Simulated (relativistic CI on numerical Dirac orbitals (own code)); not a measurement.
## Energy levels of Mc XCVII

Method of calculation: Dirac-Coulomb-Breit CI, separate exchange-only KLI orbitals for each configuration, model QED, unscaled Slater integrals (own radial code, finite nucleus).

Configurations in the expansion (outside the closed core [Ne]): 3s2.3p6.3d, 3s2.3p5.3d2, 3s.3p6.3d2, 3s2.3p6.4s, 3s2.3p6.4p, 3s2.3p6.4d, 3s2.3p5.3d.4s, 3s2.3p6.4f, 3s2.3p5.3d.4p, 3s2.3p5.3d.4d, 3s2.3p6.5s, 3s2.3p5.3d.4f, 3s2.3p6.5p, 3s.3p6.3d.4s, 3s2.3p6.5d, 3s2.3p6.5f, 3s2.3p6.5g, 3s.3p6.3d.4p, 3s.3p6.4s2, 3s2.3p5.3d.5s, 3s2.3p6.6s, 3p6.3d3, 3p5.3d4, 3p5.3d3.4s, 3p6.3d2.4s, 3p5.3d2.4s2. Double excitations out of closed p, d and f shells are left out; levels of such configurations are missing from the list, as are those of other unlisted configurations, and high levels can miss mixing partners. These lack a partner that the ground configuration has and come out too high: 3s2.3p5.3d.4p, 3s2.3p5.3d.4d, 3s2.3p5.3d.4f, 3s2.3p5.3d.5s.

The lowest level is 3s2.3p6.3d 2D_3/2, with 100 % of that term; Hund's rules for 3s2.3p6.3d give 2D with J = 3/2, in agreement.

```tsv
No.	Configuration	Term	J	E (eV)	%	Landé g	Lifetime (s)
1	3s2.3p6.3d	2D	3/2	0.00	100	0.764	
2	3s2.3p5.3d2	4D°	3/2	459.97	32	0.902	9.89e-11
3	3s2.3p5.3d2	4D°	1/2	470.19	72	0.191	1.28e-11
4	3s2.3p5.3d2	4F°	5/2	471.56	30	0.967	2.58e-11
5	3s2.3p5.3d2	2G°	7/2	471.71	36	0.991	3.90e-02
6	3s2.3p5.3d2	2P°	3/2	520.15	38	1.281	5.12e-11
7	3s2.3p6.3d	2D	5/2	590.97	100	1.167	8.88e-10
8	3s2.3p5.3d2	4D°	5/2	1038.69	48	1.203	4.29e-10
9	3s2.3p5.3d2	4G°	9/2	1042.30	69	1.138	6.11e-10
10	3s2.3p5.3d2	4F°	7/2	1050.92	49	1.191	2.73e-11
11	3s2.3p5.3d2	2H°	11/2	1058.97	78	1.097	1.06e-06
12	3s2.3p5.3d2	4D°	3/2	1060.20	49	1.080	5.10e-12
13	3s2.3p5.3d2	4P°	5/2	1061.65	40	1.198	1.62e-11
14	3s2.3p5.3d2	2G°	7/2	1064.25	42	1.071	1.24e-10
15	3s2.3p5.3d2	2S°	1/2	1079.43	37	1.584	6.16e-11
16	3s2.3p5.3d2	2G°	7/2	1085.19	37	1.079	5.07e-11
17	3s2.3p5.3d2	4D°	5/2	1089.44	51	1.236	3.47e-11
18	3s2.3p5.3d2	2G°	9/2	1091.80	66	1.063	3.04e-08
19	3s2.3p5.3d2	4S°	3/2	1097.70	39	1.452	4.44e-11
20	3s2.3p5.3d2	2D°	3/2	1129.33	49	0.857	9.40e-14
21	3s2.3p5.3d2	2F°	5/2	1136.47	80	0.873	8.74e-14
22	3s2.3p5.3d2	2P°	1/2	1146.31	73	0.592	8.33e-14
23	3s2.3p5.3d2	4G°	11/2	1629.97	78	1.199	4.66e-10
24	3s2.3p5.3d2	2D°	5/2	1647.80	53	1.182	4.71e-11
25	3s2.3p5.3d2	4F°	9/2	1649.69	53	1.185	4.47e-10
26	3s2.3p5.3d2	2F°	7/2	1657.58	51	1.212	7.57e-13
27	3s2.3p5.3d2	2P°	1/2	1672.15	60	1.058	1.48e-10
28	3s2.3p5.3d2	2F°	7/2	1694.86	48	1.163	2.62e-13
29	3s2.3p5.3d2	2P°	3/2	1713.79	50	1.248	2.21e-12
30	3s2.3p5.3d2	2D°	5/2	1731.03	59	1.144	7.29e-14
31	3s2.3p5.3d2	2P°	3/2	1733.84	63	1.250	9.51e-14
32	3s2.3p5.3d2	4G°	5/2	3860.22	48	0.728	1.76e-14
33	3s2.3p5.3d2	2P°	1/2	3943.00	53	0.609	5.50e-15
34	3s2.3p5.3d2	2D°	3/2	3949.63	47	0.787	2.74e-15
35	3s.3p6.3d2	4F	3/2	4294.40	70	0.509	2.53e-15
36	3s.3p6.3d2	2F	5/2	4312.91	34	1.006	2.48e-15
37	3s.3p6.3d2	4P	1/2	4352.55	45	2.005	2.50e-15
38	3s2.3p5.3d2	4G°	7/2	4438.95	50	0.984	9.93e-13
39	3s2.3p5.3d2	2D°	5/2	4443.61	24	1.029	1.29e-13
40	3s2.3p5.3d2	4D°	3/2	4454.87	40	1.121	3.13e-13
41	3s2.3p5.3d2	4P°	1/2	4461.62	49	1.752	2.70e-12
42	3s2.3p5.3d2	2H°	9/2	4461.65	57	0.975	2.72e-12
43	3s2.3p5.3d2	2D°	5/2	4516.26	31	1.114	4.26e-15
44	3s2.3p5.3d2	2F°	7/2	4523.45	52	1.070	4.42e-15
45	3s2.3p5.3d2	2P°	3/2	4535.54	37	1.303	4.18e-15
46	3s.3p6.3d2	4F	7/2	4878.54	83	1.172	2.51e-15
47	3s.3p6.3d2	4F	5/2	4884.28	57	1.150	2.53e-15
48	3s.3p6.3d2	4P	3/2	4897.67	83	1.511	2.53e-15
49	3s.3p6.3d2	2G	9/2	4906.20	77	1.126	2.49e-15
50	3s.3p6.3d2	2F	5/2	4915.53	56	1.069	2.50e-15
51	3s.3p6.3d2	2G	7/2	4923.90	74	0.922	2.52e-15
52	3s.3p6.3d2	2P	3/2	4931.46	55	1.088	2.50e-15
53	3s.3p6.3d2	2P	1/2	4942.35	68	1.289	2.50e-15
54	3s2.3p5.3d2	4D°	7/2	5035.09	41	1.223	2.16e-12
55	3s2.3p5.3d2	2G°	9/2	5047.16	41	1.101	2.68e-12
56	3s2.3p5.3d2	2P°	3/2	5056.08	30	1.285	2.60e-12
57	3s2.3p5.3d2	2F°	5/2	5062.86	39	1.058	2.62e-12
58	3s2.3p5.3d2	2P°	1/2	5103.87	71	0.610	1.88e-12
59	3s2.3p6.4s	2S	1/2	5439.03	100	1.973	4.90e-13
60	3s.3p6.3d2	4F	9/2	5468.70	77	1.247	2.51e-15
61	3s.3p6.3d2	2D	5/2	5495.91	49	1.316	2.51e-15
62	3s.3p6.3d2	2F	7/2	5510.25	63	1.077	2.52e-15
63	3s.3p6.3d2	2D	3/2	5519.75	46	1.031	2.52e-15
64	3s.3p6.3d2	2S	1/2	5549.58	62	1.911	2.52e-15
65	3s2.3p6.4p	2P°	1/2	5608.40	100	0.638	5.29e-15
66	3s2.3p5.3d.4s	4P°	1/2	5873.98	79	2.206	1.39e-14
67	3s2.3p5.3d.4s	4P°	3/2	5894.72	49	1.393	5.37e-14
68	3s2.3p5.3d.4s	2F°	7/2	5895.00	52	1.166	1.06e-12
69	3s2.3p5.3d.4s	2F°	5/2	5898.70	39	1.000	6.64e-15
70	3s2.3p5.3d.4s	2P°	1/2	5899.76	56	0.530	3.78e-15
```

Energies count from the lowest computed level; ° marks odd parity; lifetimes are radiative, by E1, M1, E2, M2, E3 decay to levels of this space only.

The mean weight of the leading LS term, summed over parents, in these 70 levels is 56 %, and that of the leading jj configuration (from the same eigenvectors) 100 %, so jj coupling describes them better and the LS labels are nominal.

At this charge energies of transitions that change n are usually good to better than 1 %, and those within a shell (Δn = 0) to a few per cent.

LS names give the leading component of a level, which can be under half, so a name can repeat, a term be missing and a line seem to break the LS rules.

Timing: the calculation behind this took 3 s on one thread of Arm Neoverse N1. The host was shared with other jobs, which can slow a run.
